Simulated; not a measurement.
Reactions of CH5FO2SSi (`CS[Si](O)(O)F`).

Gas-phase electronic energies from the program, PBE0-D4/def2-TZVP geometries. CCSD(T)/CBS adds triple-zeta CCSD(T) − MP2 to the extrapolated MP2 energy (def2 sets, frozen cores). This one scheme is used for every species, atoms too. For atomizations the MP2-based limit and the directly extrapolated one differ by several kJ/mol either way, and by 10 to 25 for some Ge, Se and Sn compounds, so smaller differences from it don't rank the levels. DFT in def2-TZVPP. No spin–orbit coupling; open shells (•) take unrestricted orbitals. Spin–orbit coupling would lower the free atoms: a little for C, F, O, S, Si. Bonds to Ga, Se are less sure, by a few kJ/mol each and by 10 to 20 or more in all where they break to atoms, as the def2 sets lack core-valence functions. Scalar relativity is left out up to krypton. One conformer a species, not always the lowest.

```json
{"reaction": "`CS[Si](O)(O)F` + `C[O][Ga]([OH])[O]C` → `C[O][Ga]([O]C)[O]C` + `O[Si](O)(F)S`", "B2PLYP (kJ/mol)": "47", "HF/CBS(def2) (kJ/mol)": "38", "MP2/CBS(def2) (kJ/mol)": "59"}
{"reaction": "`CS[Si](O)(O)F` + H–F → `O[Si](O)(F)F` + CH₃SH", "B2PLYP (kJ/mol)": "-103", "HF/CBS(def2) (kJ/mol)": "-129", "MP2/CBS(def2) (kJ/mol)": "-87"}
{"reaction": "`CS[Si](O)(O)F` + H₂S → `O[Si](O)(F)S` + CH₃SH", "B2PLYP (kJ/mol)": "0", "HF/CBS(def2) (kJ/mol)": "-4", "MP2/CBS(def2) (kJ/mol)": "2"}
{"reaction": "`CS[Si](O)(O)F` + HCl → `O[Si](O)(F)Cl` + CH₃SH", "B2PLYP (kJ/mol)": "-44", "HF/CBS(def2) (kJ/mol)": "-57", "MP2/CBS(def2) (kJ/mol)": "-40"}
{"reaction": "`CS[Si](O)(O)F` + H₂ → `CS[SiH](O)O` + H–F", "B2PLYP (kJ/mol)": "137", "HF/CBS(def2) (kJ/mol)": "139", "MP2/CBS(def2) (kJ/mol)": "136"}
{"reaction": "`CS[Si](O)(O)F` + H₂ → `O[SiH](O)F` + CH₃SH", "B2PLYP (kJ/mol)": "31", "HF/CBS(def2) (kJ/mol)": "10", "MP2/CBS(def2) (kJ/mol)": "48"}
{"reaction": "`CS[Si](O)(O)F` → `OF` + `CS[Si]O`", "B2PLYP (kJ/mol)": "808", "HF/CBS(def2) (kJ/mol)": "866", "MP2/CBS(def2) (kJ/mol)": "866"}
{"reaction": "`CS[Si](O)(O)F` + NH₃ → `N[Si](O)(O)F` + CH₃SH", "B2PLYP (kJ/mol)": "-17", "HF/CBS(def2) (kJ/mol)": "-32", "MP2/CBS(def2) (kJ/mol)": "-9"}
{"reaction": "`CS[Si](O)(O)F` + H₂Se → `O[Si](O)(F)[SeH]` + CH₃SH", "B2PLYP (kJ/mol)": "1", "HF/CBS(def2) (kJ/mol)": "0", "MP2/CBS(def2) (kJ/mol)": "0"}
{"reaction": "`CS[Si](O)(O)F` → C• + F• + 5 H• + 2 O• + S• + Si•", "B2PLYP (kJ/mol)": "4320", "HF/CBS(def2) (kJ/mol)": "3156", "MP2/CBS(def2) (kJ/mol)": "4525"}
```

(1) Give the CCSD(T)/CBS values in the same order. (Best estimate.)

Largest T1 diagnostic: 0.014, for `CS[Si]O`.

Answers

(1) The program gave: 52, -92, 2, -39, 134, 40, 826, -13, 1, 4401 kJ/mol.

Wall-clock times of runs on species here (2 to 16 atoms): PBE0-D4/def2-TZVPP single point (19 runs), 0.05 to 7.5 s each on 2 to 4 threads, plus one NVIDIA H100 GPU for 2 of the runs; CCSD(T)/def2-TZVPP single point (19 runs), 0.1 s to 6.3 min each on 2 to 4 threads, plus one NVIDIA H100 GPU for 5 of the runs; PBE0-D4/def2-TZVP vibrational analysis (15 runs), 0.15 s to 3.8 min each on 2 to 4 threads, plus one NVIDIA H100 GPU for one of the runs; PBE0-D4/def2-TZVP relaxation (19 runs), 0.15 to 92 s each on 2 to 4 threads, plus one NVIDIA H100 GPU for 3 of the runs. They ran on various AMD EPYC, Arm Neoverse and Intel Xeon processors (where recorded). Some hosts and some GPUs were shared, and the program was a development build.
